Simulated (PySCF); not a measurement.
A side-by-side comparison of computed properties.

First species: CH3Cl2F3Ga2O.
Atom-mapped SMILES: `[F:1][C:2]([F:3])([F:4])[O:5][GaH-:6]1[Cl+:7][GaH2-:8][Cl+:9]1` (hydrogens: H10 on Ga6; H11, H12 on Ga8)

Structure used (PBE0-D3(BJ)/def2-SVP), in Å, numbered top down from 1:
```xyz
12
CH3Cl2F3Ga2O angstrom
F      2.4150   -1.2087    0.7039
C      2.4957    0.0124    0.1165
F      3.1845    0.8003    0.9313
F      3.2320   -0.1622   -0.9925
O      1.3049    0.5059   -0.1421
Ga    -0.0545   -0.5822   -0.7056
Cl    -1.3142   -0.9684    1.2116
Ga    -2.9178    0.6607    0.5127
Cl    -1.5902    0.9670   -1.4683
H      0.1083   -1.8220   -1.6069
H     -2.6679    1.9199    1.3796
H     -4.1564   -0.1511    0.0509
```

Second species: Os(C5H4Me)(CO)2(SnCl3), C8H7Cl3O2OsSn (singlet state).
SMILES: `C[c-]12->[Os+]345(<-[C-]#[O+])(<-[C-]#[O+])(<-[cH]([cH]->3[cH]->41)[cH]->52)[Sn]([Cl])([Cl])[Cl]`

Levels: CAM-B3LYP/def2-SVPD for HOMO energy, LUMO energy, HOMO–LUMO gap and static isotropic polarisability; TDDFT CAM-B3LYP/def2-SVPD for lowest singlet excitation; TDA CAM-B3LYP/def2-SVPD for lowest triplet excitation (Tamm–Dancoff). Geometries: PBE0-D3(BJ)/def2-SVP. Each species is one conformer at its optimised geometry, gas phase (atoms past krypton carry core potentials, spin–orbit coupling is left out); the electronic structure was computed with PySCF and density fitting.

The conformers computed, where there is a choice (atom-mapped SMILES and torsion angles):
- `[F:1][C:2]([F:3])([F:4])[O:5][GaH-:6]1[Cl+:7][GaH2-:8][Cl+:9]1`: F1–C2–O5–Ga6 -38°, C2–O5–Ga6–Cl7 100°

Values for the first species:

| Quantity | Value |
| --- | --- |
| HOMO energy | -10.60 eV |
| LUMO energy | -0.45 eV |
| HOMO–LUMO gap | 10.15 eV |
| Lowest singlet excitation | 6.78 eV |
| Lowest triplet excitation (Tamm–Dancoff) | 6.37 eV |
| Static isotropic polarisability | 99.7 au |

(1) Estimate the same properties for the second species, and the change in each.

Results:

(1) 
```
                                property      first    second  second less first
                             HOMO energy  -10.60 eV  -8.64 eV           +1.96 eV
                             LUMO energy   -0.45 eV  -1.39 eV           -0.94 eV
                           HOMO–LUMO gap   10.15 eV   7.25 eV           -2.90 eV
               lowest singlet excitation    6.78 eV   4.27 eV           -2.51 eV
lowest triplet excitation (Tamm–Dancoff)    6.37 eV   3.81 eV           -2.56 eV
         static isotropic polarisability    99.7 au  207.9 au          +108.2 au
```

On the first: S1 lies 3.37 eV below the HOMO–LUMO gap; its leading configuration is HOMO→LUMO, weight 0.90. The principal polarisabilities are 90.1, 93.5 and 115.6 au; their mean is the isotropic value. The calculation is non-relativistic and has no spin–orbit coupling, an omission that weighs most on gallium.

On the second: In wavenumbers S1 is 34500 cm⁻¹ (1 eV = 8065.54 cm⁻¹). No computed singlet falls in the visible range (750 to 380 nm, 1.65 to 3.26 eV); S1 lies 1.01 eV above its blue end. Atoms past krypton carry effective core potentials; spin–orbit coupling is left out.

Cost: of two timed runs behind this (TDDFT CAM-B3LYP/def2-SVPD; inputs of 12 to 22 atoms), the shorter took 5.5 min of wall time and the longer 8.7 min, on 1 to 2 threads of Arm Neoverse V2 or Intel Xeon 6975P-C. The hosts were shared with other jobs, which can slow a run.
